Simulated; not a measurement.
# Which is lower?

The two ends of one reaction step of CH5InO2, closed shell (PBE0-D4/def2-TZVP).

A:

In1  (-0.625, -0.503, -0.343)
O2  (1.402, -1.247, 0.938)
O3  (-0.748, -2.329, -0.041)
H4  (0.769, -2.007, 0.760)
C5  (-0.596, 1.556, -0.750)
H6  (1.553, -1.208, 1.886)
H7  (-1.278, 1.788, -1.566)
H8  (0.419, 1.843, -1.026)
H9  (-0.896, 2.107, 0.142)
(Å)

B:

| atom | x (Å) | y (Å) | z (Å) |
| --- | --- | --- | --- |
| In1 | 0.0527 | -0.4760 | 0.1132 |
| O2 | 1.4644 | -0.9372 | 1.4416 |
| O3 | -0.7982 | -2.1876 | -0.4066 |
| H4 | -0.3980 | -2.9282 | 0.0565 |
| C5 | -0.4992 | 1.4323 | -0.6485 |
| H6 | 1.9572 | -0.1852 | 1.7762 |
| H7 | -1.2878 | 1.3119 | -1.3896 |
| H8 | 0.3662 | 1.9085 | -1.1091 |
| H9 | -0.8573 | 2.0615 | 0.1662 |

Program: an electronic-structure code. Basis: def2-TZVPP. Cores are frozen in the correlated methods. Filled d shells of the heavier atoms are correlated. Core potentials replace the inner electrons of the atoms past krypton. The def2 sets are not built for correlating such inner shells, so the correlated values are less sure here. B3LYP uses VWN-RPA correlation.

(1) Which structure is lower at CCSD(T), and by how much? (An estimate is asked for; the value comes from the calculation.)

The T1 diagnostic stays at or below 0.023.

Answers

(1) By the calculation: B, by 36.51 kcal/mol (electronic energy, against the other). By their contacts, A is CH₅InO₂ ([CH3][In]([O])[OH2]) and B is CH₅InO₂ ([CH3][In]([OH])[OH]).

All methods give the same order:

```csv
method,E(B) − E(A) (kcal/mol)
SPW92,-28.31
PBE-D4,-29.34
BLYP-D4,-28.98
r2SCAN-D4,-33.72
B97M-V,-34.81
PBE0-D4,-35.95
B3LYP-D4,-34.44
r2SCAN0-D4,-38.53
BHLYP-D4,-41.80
CAM-B3LYP-D4,-37.77
wB97X-V,-39.53
wB97M-V,-38.73
B2PLYP,-33.81
PBE-QIDH,-37.82
RPA on PBE,-34.41
HF,-52.35
MP2,-33.70
CCSD,-40.09
CCSD(T),-36.51
```

Labels in which every atom is bracketed show which atoms are joined, not bond orders.

For scale, one of the runs: CCSD(T)/def2-TZVPP, 213 basis functions, launched by `dft run in.yaml --threads 4 --pin off --events-out ev --progress --plain --max-ram 9574MiB`. Time: 60 s of wall clock on 4 CPU threads of an Intel Xeon Platinum 8488C; the host was shared. Peak host memory: 3.5 GiB.
